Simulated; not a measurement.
**CH3ClSi3: where a starting geometry ends**

The starting geometry of this gas-phase singlet was optimised with GFN2-xTB.

```csv
atom,x (Å),y (Å),z (Å)
C,0.3205,-0.8189,-0.0668
Cl,0.9732,-0.7927,-3.0651
Si,-0.0876,-0.4180,1.7207
Si,0.6049,-2.4702,-0.7119
Si,0.4792,0.5464,-1.3055
H,1.0486,-0.6887,2.6195
H,-0.4500,1.0020,1.8171
H,-1.2061,-1.2497,2.2036
```

Predict what becomes of its bonds when it is optimised with PBE0-D3(BJ)/def2-SVP.

A new bond forms, giving a structure with Cl2 bridging Si5 and Si4, given below by its coordinates. Contacts that close: Cl2–Si4 (2.91 → 2.40 Å).

The energy falls by 0.27 eV over 15 steps:

```csv
step,E − E(last) (eV)
1,0.275
3,0.039
4,0.016
6,0.007
7,0.004
9,0.001
10,0.001
12,0.000
13,0.000
15,0.000
```

Final geometry (Å):

```xyz
8

C     0.3864   -0.6908   -0.0518
Cl    1.1166   -1.1244   -2.9132
Si   -0.0659   -0.4199    1.7242
Si    0.1896   -2.1985   -0.9788
Si    0.6337    0.5699   -1.2850
H     1.1456   -0.5176    2.5965
H    -0.6701    0.9353    1.9269
H    -1.0533   -1.4437    2.1926
```

The end wasn't checked by frequencies. Run with an electronic-structure code, 35 s on 2 threads of Arm Neoverse V1, with other jobs on the host.
